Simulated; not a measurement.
**Molecular dynamics of C₃H₈AlNO**

The input (input.yaml):

```yaml
crystal:
  periodic: [false, false, false]
  atoms:
    - { symbol: "N", position_ang: [-2.454623, 0.512507, 0.819072] }
    - { symbol: Al, position_ang: [-0.903399, 0.249996, 0.120893] }
    - { symbol: C, position_ang: [-0.170967, -0.392922, -1.506715] }
    - { symbol: C, position_ang: [1.205427, -0.484354, -0.745819] }
    - { symbol: C, position_ang: [0.960632, 0.327545, 0.595391] }
    - { symbol: O, position_ang: [1.586449, -0.379223, 1.716625] }
    - { symbol: H, position_ang: [-3.359032, 0.349275, 0.348623] }
    - { symbol: H, position_ang: [-2.634697, 0.829063, 1.784997] }
    - { symbol: H, position_ang: [-0.113111, 0.330936, -2.328183] }
    - { symbol: H, position_ang: [-0.474124, -1.353968, -1.935995] }
    - { symbol: H, position_ang: [1.425028, -1.528834, -0.475095] }
    - { symbol: H, position_ang: [2.061077, -0.111104, -1.328732] }
    - { symbol: H, position_ang: [1.414307, 1.337196, 0.483919] }
    - { symbol: H, position_ang: [1.443836, 0.284786, 2.479819] }
basis:
  gaussian: { orbitals: STO-3G }
hamiltonian:
  xc: pbe0
  dispersion: d4
md:
  timestep: 0.5
  n_steps: 266
  ensemble: nvt_nose_hoover
  temperature: 300.0
  initial_velocities: maxwell_boltzmann
  seed: 691204
  temperature_schedule:
    - { n_steps: 66, end_temperature: 300.0 }
    - { n_steps: 199, end_temperature: 900.0 }
```

Command:

```bash
$ dft run input.yaml --threads 1 --pin off --max-ram 2048MiB --backend cpu --events-out ev --progress --plain --runs-dir out
```

It starts from a relaxed structure.

Output, in part (step lines, the closing report, with atoms numbered from 0):

```
md step     0: t =     0.00 fs  T =   300.0 K (target 300.0 K)  F+E_penalty+E_count = -13199.73925198 eV  E_kin = 0.465336 eV  conserved = -13199.27391598 eV  (22 SCF iters)
md step    33: t =    16.50 fs  T =   149.6 K (target 300.0 K)  F+E_penalty+E_count = -13199.49984183 eV  E_kin = 0.232083 eV  conserved = -13199.27047121 eV  (26 SCF iters)
md step    34: t =    17.00 fs  T =   172.2 K (target 300.0 K)  F+E_penalty+E_count = -13199.53568206 eV  E_kin = 0.267054 eV  conserved = -13199.27154690 eV  (26 SCF iters)
md step    35: t =    17.50 fs  T =   191.6 K (target 300.0 K)  F+E_penalty+E_count = -13199.56627580 eV  E_kin = 0.297177 eV  conserved = -13199.27225747 eV  (23 SCF iters)
md step    36: t =    18.00 fs  T =   200.6 K (target 300.0 K)  F+E_penalty+E_count = -13199.58012910 eV  E_kin = 0.311180 eV  conserved = -13199.27237128 eV  (26 SCF iters)
md step    37: t =    18.50 fs  T =   197.7 K (target 300.0 K)  F+E_penalty+E_count = -13199.57491759 eV  E_kin = 0.306614 eV  conserved = -13199.27199941 eV  (26 SCF iters)
md step    38: t =    19.00 fs  T =   186.1 K (target 300.0 K)  F+E_penalty+E_count = -13199.55609555 eV  E_kin = 0.288650 eV  conserved = -13199.27141070 eV  (26 SCF iters)
md step    39: t =    19.50 fs  T =   171.6 K (target 300.0 K)  F+E_penalty+E_count = -13199.53281320 eV  E_kin = 0.266158 eV  conserved = -13199.27087628 eV  (26 SCF iters)
[... lines left out ...]
Total energy: -13199.51631680 eV, -485.0732776888 hartree
Atom 0 at    -2.420286     0.556193     0.879110 Å, force    -0.540403     0.104162    -0.155616 eV/Å
Atom 1 at    -0.919034     0.207039     0.093573 Å, force    -0.787857    -0.330880    -0.465889 eV/Å
Atom 2 at    -0.131448    -0.407049    -1.560581 Å, force    -0.089109     0.202845    -0.029241 eV/Å
Atom 3 at     1.219864    -0.463790    -0.737294 Å, force     0.305464     0.283312    -0.196912 eV/Å
Atom 4 at     0.900233     0.288442     0.611659 Å, force    -0.207630     0.652140     0.298938 eV/Å
Atom 5 at     1.574863    -0.348693     1.715662 Å, force     0.545835    -0.723799     1.380612 eV/Å
Atom 6 at    -3.391485     0.613088     0.514313 Å, force     0.402784    -0.237869    -0.391034 eV/Å
Atom 7 at    -2.502757     0.853292     1.861908 Å, force     0.391267     0.038740     0.288620 eV/Å
Atom 8 at    -0.050989     0.318420    -2.390046 Å, force    -0.018556     0.119594     0.439702 eV/Å
Atom 9 at    -0.366831    -1.356069    -2.076736 Å, force    -0.022342     0.097672     0.594998 eV/Å
Atom 10 at     1.447099    -1.507737    -0.438573 Å, force     0.312022     0.315980    -0.475394 eV/Å
Atom 11 at     2.069915     0.031848    -1.266675 Å, force    -0.292927    -0.833291     0.218644 eV/Å
Atom 12 at     1.262276     1.322421     0.567571 Å, force     0.229286     0.619442    -0.469064 eV/Å
Atom 13 at     1.498089     0.309538     2.516302 Å, force    -0.227834    -0.308047    -1.038364 eV/Å
Dipole moment:    -0.562477     0.354373     0.166528 e Å
```

The steps, from the saved trajectory:

| time (fs) | T (K) | potential energy less start (eV) | conserved less start (meV/atom) |
| --- | --- | --- | --- |
| 0 | 300 | 0.000 | 0.00 |
| 4 | 179 | 0.190 | 0.11 |
| 8 | 116 | 0.289 | 0.19 |
| 12 | 117 | 0.289 | 0.28 |
| 16 | 134 | 0.264 | 0.31 |
| 20 | 160 | 0.226 | 0.24 |
| 24 | 117 | 0.294 | 0.26 |
| 28 | 135 | 0.268 | 0.25 |
| 32 | 129 | 0.279 | 0.20 |
| 36 | 134 | 0.275 | 0.18 |
| 40 | 210 | 0.158 | 0.08 |
| 44 | 212 | 0.161 | 0.08 |
| 48 | 150 | 0.262 | 0.15 |
| 52 | 119 | 0.315 | 0.19 |
| 56 | 146 | 0.278 | 0.28 |
| 60 | 189 | 0.221 | 0.29 |
| 64 | 135 | 0.312 | 0.30 |
| 68 | 100 | 0.373 | 0.32 |
| 72 | 174 | 0.266 | 0.26 |
| 76 | 213 | 0.214 | 0.19 |
| 80 | 227 | 0.203 | 0.14 |
| 84 | 202 | 0.250 | 0.10 |
| 88 | 207 | 0.252 | 0.13 |
| 92 | 197 | 0.279 | 0.24 |
| 96 | 178 | 0.319 | 0.29 |
| 100 | 206 | 0.287 | 0.31 |
| 104 | 164 | 0.364 | 0.36 |
| 108 | 157 | 0.384 | 0.35 |
| 112 | 139 | 0.420 | 0.36 |
| 116 | 233 | 0.282 | 0.30 |
| 120 | 293 | 0.199 | 0.13 |
| 124 | 196 | 0.358 | 0.14 |
| 128 | 242 | 0.293 | 0.11 |
| 132 | 258 | 0.278 | 0.17 |

The run went to its last step. The conserved energy stayed within 0.51 meV per atom of its start (net change 0.12 meV per atom), so the integration is sound. The schedule's set-point averaged 702 K over the second half and the system 194 K, so it lags behind the ramp. A run of 0.13 ps of so small a system gives no equilibrium averages. Limits of this set-up: minimal basis.

The same pairs are bonded in the first frame and the last. Pairs count as bonded within 1.25 times the sum of covalent radii (0.12 Å more for H–H).

Last frame:

```xyz
14
Properties=species:S:1:pos:R:3
N -2.420 0.556 0.879
Al -0.919 0.207 0.094
C -0.131 -0.407 -1.561
C 1.220 -0.464 -0.737
C 0.900 0.288 0.612
O 1.575 -0.349 1.716
H -3.392 0.613 0.514
H -2.503 0.853 1.862
H -0.051 0.318 -2.390
H -0.367 -1.356 -2.077
H 1.447 -1.508 -0.439
H 2.070 0.032 -1.267
H 1.262 1.322 0.568
H 1.498 0.309 2.516
```

Run time: 22 min on 1 thread of Intel(R) Xeon(R) Platinum 8259CL CPU @ 2.50GHz (Skylake/Cascade Lake), with other jobs on the host, peak memory 0.14 GiB.
